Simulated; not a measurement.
Input:

Input:
```yaml
crystal:
  periodic: [false, false, false]
  atoms:
    - {symbol: B, position_ang: [-0.80953461, 0.63653466, -1.11672204]}
    - {symbol: O, position_ang: [-0.53337405, 1.96334539, -0.84866230]}
    - {symbol: H, position_ang: [0.05058248, 2.10885329, -0.08732984]}
    - {symbol: Se, position_ang: [0.21466719, -0.62660416, 0.32960015]}
    - {symbol: H, position_ang: [0.96539856, 0.30625160, 1.25383317]}
basis:
  gaussian:
    orbitals: aug-cc-pVDZ
total_charge: -1
magnetization: {spin_polarized: false}
correlation: {method: ccsd_t, electrons: outside_noble_gas}
output: {forces: true}
```

Which total energy does the run end on?

-2501.01246 Eh (CCSD(T)/aug-cc-pVDZ). The basis has 100 functions. The run takes about 40 core-seconds (a rough figure).
